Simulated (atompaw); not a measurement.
# Pseudopotential generation for F: PAW (atompaw), PBEsol, scalar-relativistic.

The input file (atompaw 4.2.0.5):

```
F 9
GGA-PBESOL scalarrelativistic loggrid 1500 logderivrange -54 5 591
2 2 0 0 0 0
2 1 3
0 0 0
v
v
v
1
0.75 0.60 0.65 0.40
n
y
0.2
n
custom rrkj gramschmidtortho sinc
bessel
0.40
0.75
0.75
0.75
PWSCFOUT
UPFDX 0.0125d0 UPFXMIN -7.d0 UPFZMESH 9.d0
END
```

Command:

```bash
atompaw < F.input > F.log
```

Output (summary file):

```
Completed calculations for F (AE)

 Exchange-correlation type: GGA, Perdew-Burke-Ernzerhof modified (PBEsol)

 Radial integration grid is logarithmic
 r0 =   8.4897475E-04 h =   7.6407728E-03   n =      1500 rmax =   8.0000000E+01

 Scalar relativistic calculation

 AEatom converged in  18 iterations
   nz     =   9.00
   delta  =       4.602719427892E-17

 All Electron Orbital energies:
  n  l      occupancy      energy
  1  0      2.0000000E+00 -5.2035486E+01
  2  0      2.0000000E+00 -4.9798400E+00
  2  1      3.0000000E+00 -3.5924261E+00

 Total energy
   Total                    :     -194.66277608633050

 ---
 Completed calculations for F (SC)

 Exchange-correlation type: GGA, Perdew-Burke-Ernzerhof modified (PBEsol)

 Radial integration grid is logarithmic
 r0 =   8.4897475E-04 h =   7.6407728E-03   n =      1500 rmax =   8.0000000E+01

 Scalar relativistic calculation

 SCatom converged in   1 iterations
   nz     =   9.00
   delta  =       9.777297077748E-19

 Valence Electron Orbital energies:
  n  l      occupancy      energy
   1  0      2.0000000E+00 -5.2035486E+01
   2  0      2.0000000E+00 -4.9798400E+00
   2  1      3.0000000E+00 -3.5924261E+00

 Total energy
   Total                    :     -194.66277608633780
   Valence                  :     -194.66277608633769

 PAW parameters:
       lmax =            1
         rc =   0.75005694657712474
        irc =          889
   rc_shape =   0.60081431099991400
    rc_vloc =   0.65356913788120807
    rc_core =   0.40046215327794832
   Vloc: truncated form - Vps(r)=A.sin(qr)/r for r<rc
   Projector type: RRKJ pseudization + Gram-Schmidt ortho.
   Sinc^2 compensation charge shape zeroed at   6.0081E-01

 Number of basis functions     4
 No.   n  nodes  l      Energy         Cp coeff         Occ
  1    1    0    0   -0.5203549E+02  0.1000000E+01  0.2000000E+01
  2    2    1    0   -0.4979840E+01  0.6493826E+00  0.2000000E+01
  3    2    0    1   -0.3592426E+01  0.1000000E+01  0.3000000E+01
  4  999    1    1    0.2000000E+00 -0.4579084E-02  0.0000000E+00

 Eigenvalues of overlap operator (in the basis of projectors):
    1        3.02194022E-01
    2        1.08210887E+00
    3        8.35807076E+00
    4        2.26773333E+01

 Orbital leakage outside PAW augmentation regions
   orb  is_core?  %out_of_sphere
   1 0    F           0.04
   2 0    F          62.79
   2 1    F          56.30

 Summary of PAW energies
   Total valence energy     :   -194.66307968201227
   Smooth energy            :    148.57587104254662
   One center               :   -343.23895072455889
   Smooth kinetic           :     65.77568417293179
   Vloc energy              :     21.69256381100992
   Smooth exch-corr         :    -10.41558996820315
   One-center xc            :     -7.14969551316362
```

The run took about 0.41 s on one core of a shared server CPU.
